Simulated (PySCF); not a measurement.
One of the candidates below gave these computed data.

All candidates are C3H8Ge.

* Rotational structure: rotational constants A, B, C: 14.784, 1.943, 1.874 GHz [PBE0-D3(BJ)/def2-SVP]
* Couplings: largest of the computed one-bond spin–spin couplings (means over like bonds): 13C–1H +170.1, 13C–1H +163.6, 13C–1H +159.2, 13C–1H +137.6 (×2), 13C–13C +77.0, 13C–13C +44.8 Hz [B3LYP/pcJ-1 (pcSseg-1 on Ge), spin–dipole term left out]
* NMR, other nuclei: isotropic shieldings of nuclei other than C and H, by class: 1493 (1 Ge) ppm [GIAO PBE/pcSseg-2]
* Triplet: lowest triplet excitation (Tamm–Dancoff): 4.20 eV [TDA CAM-B3LYP/def2-SVPD]
* Dipole: 0.47 D [CAM-B3LYP/def2-SVPD]
* UV, strongest line: among the 10 lowest singlet transitions: S2 at 6.80 eV (182 nm, f = 0.399) [TDDFT CAM-B3LYP/def2-SVPD]
* UV, first state: lowest singlet excitation: 6.73 eV (184 nm, f = 0.114) [TDDFT CAM-B3LYP/def2-SVPD]
* XPS: C1s 289.9, C1s 290.5, C1s 290.6 eV [ΔSCF SCAN, pcX-2 on the ionised atom, pcseg-1 elsewhere, spin-free X2C]
* 13C NMR: chemical shifts (computed TMS as zero) by class: 148.4 (1 C), 120.8 (1 C), 24.2 (1 C) ppm [GIAO PBE/pcSseg-2]

Gas-phase values; electronic properties from PySCF, density fitting. Levels stand in brackets. One conformer (not necessarily the lowest) at the PBE0-D3(BJ)/def2-SVP geometry, without solvent, vibrations or thermal averaging. The calculation (core ionisation apart) is non-relativistic and has no spin–orbit coupling, an omission that weighs most on germanium. NMR values are class means; diastereotopic atoms form classes of their own.

Question: Which candidate is it?
A. `C1[CH2][GeH2][CH2]1`
B. `[GeH3][CH]1CC1`
C. `[H][Ge]([H])([CH3])[CH]=C`
D. `C=C[CH2][GeH3]`
E. `C=[C](C)[GeH3]`

Answer: D. It is `C=C[CH2][GeH3]`. Numbering: `[CH2:1]=[CH:2][CH2:3][GeH3:4]`. 3 carbons fall into 3 classes; from least to most shielded: alkene CH carbon [C2] (148.4 ppm), terminal =CH2 carbon [C1] (120.8 ppm), sp3 carbon bound to germanium [C3] (24.2 ppm). The other shieldings belong to: 1493 ppm, germanium bonded to C and 3 H [Ge4]. The couplings run between: +170.1 Hz, terminal =CH2 carbon [C1] and its hydrogen; +163.6 Hz, terminal =CH2 carbon [C1] and its hydrogen; +159.2 Hz, alkene CH carbon [C2] and its hydrogen; +137.6 Hz, sp3 carbon bound to germanium [C3] and its hydrogen (with 1 like pair); +77.0 Hz, terminal =CH2 carbon [C1] and alkene CH carbon [C2]; +44.8 Hz, alkene CH carbon [C2] and sp3 carbon bound to germanium [C3]. The core levels belong to: C1s 289.9 eV, terminal =CH2 carbon [C1]; C1s 290.5 eV, sp3 carbon bound to germanium [C3]; C1s 290.6 eV, alkene CH carbon [C2]. No core level of Ge was computed. The hole state at 290.6 eV has ⟨S²⟩ = 0.84 against 0.75, so that value is less sure. The optimised geometry has point group C1 and is an asymmetric top. NMR values of atoms bound to Ge lack the spin–orbit term that these neighbours bring.

The others, at the same levels:
- `[H][Ge]([H])([CH3])[CH]=C` fails: its computed core binding energies are C1s 290.1, C1s 290.2, C1s 290.3 eV, rotational constant A is 10.207 GHz (against 14.784 GHz) and smallest rotational constant is 2.435 GHz (against 1.874 GHz).
- `[GeH3][CH]1CC1` fails: it has 2 carbon classes against 3; its computed 13C shifts are 5.4 (2 C), -3.3 (1 C) ppm, core binding energies are C1s 290.3, C1s 290.7 (×2) eV and lowest singlet excitation is 7.83 eV (158 nm, f = 0.003) (against 6.73 eV).
- `C=[C](C)[GeH3]` fails: its computed 13C shifts are 158.1 (1 C), 135.9 (1 C), 29.1 (1 C) ppm, strongest line among the 10 lowest singlet transitions is S3 at 7.11 eV (174 nm, f = 0.411) (against S2 at 6.80 eV) and rotational constant A is 8.468 GHz (against 14.784 GHz).
- `C1[CH2][GeH2][CH2]1` fails: its computed core binding energies are C1s 289.9 (×2), C1s 290.6 eV, rotational constant A is 8.744 GHz (against 14.784 GHz) and smallest rotational constant is 3.165 GHz (against 1.874 GHz).

Each candidate is one conformer, not necessarily the lowest. The conformers computed, where there is a choice (atom-mapped SMILES and torsion angles):
- `[CH2:1]=[CH:2][CH2:3][GeH3:4]`: C1–C2–C3–Ge4 -107°

Cost: 15 timed runs behind this (inputs of 12 atoms) needed 13 to 82 s of wall time each (median 30 s), on one thread of Arm Neoverse V2 or Intel Xeon Platinum 8488C (where recorded). Of these: PBE0-D3(BJ)/def2-SVP geometry optimisation (4 runs), 13 to 38 s each; PBE/pcSseg-2 NMR shielding (3 runs), 34 to 50 s each; TDDFT CAM-B3LYP/def2-SVPD (3 runs), 30 to 82 s each. The times give a sense of scale, and aren't a controlled comparison. Some hosts were shared with other jobs, which can slow a run.
